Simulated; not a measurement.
Isoelectronic series with 20 electrons, all held in the configuration [Ar] 4s2, which need not be the ground one along the series. Method: scalar-relativistic Kohn-Sham, PBE, spin-polarised, spherical densities, finite nucleus; Fermi nuclear charge, rms radius of each element as measured or else 0.836 A^(1/3) + 0.57 fm; computed with a radial shooting solver on a logarithmic mesh with Libxc functionals. Total energies (hartree) and orbital eigenvalues (eV):

\begin{tabular}{lrrrrr}
ion & E (hartree) & 4s & 3p & 3s & 2p \\ \hline
Ca & -680.32405 & -3.7664 & -28.0081 & -47.0917 & -334.7386 \\
Ni8+ & -1493.17988 & -120.5015 & -265.7833 & -307.3664 & -1075.161 \\
Kr16+ & -2642.74771 & -354.4449 & -706.5079 & -775.2911 & -2267.226 \\
Ru24+ & -4139.72759 & -704.0565 & -1347.883 & -1452.221 & -3912.425 \\
Te32+ & -5999.24707 & -1172.692 & -2193.132 & -2346.976 & -6019.906 \\
Nd40+ & -8241.3440 & -1765.720 & -3247.268 & -3472.563 & -8602.284 \\
Er48+ & -10892.0550 & -2490.540 & -4516.743 & -4846.703 & -11675.23 \\
Os56+ & -13985.4908 & -3357.103 & -6009.429 & -6493.318 & -15257.49 \\
Po64+ & -17566.4071 & -4378.735 & -7734.710 & -8444.758 & -19371.04 \\
U72+ & -21694.1353 & -5573.408 & -9703.621 & -10745.23 & -24041.34 \\
Fm80+ & -26452.6625 & -6966.472 & -11928.96 & -13458.23 & -29297.41 \\
Hs88+ & -31957.8906 & -8593.403 & -14425.59 & -16674.36 & -35172.41 \\
\end{tabular}

Run times: 12 timed runs behind this took 0.12 to 0.14 s of wall time each (median 0.13 s), on one thread (processor not recorded).
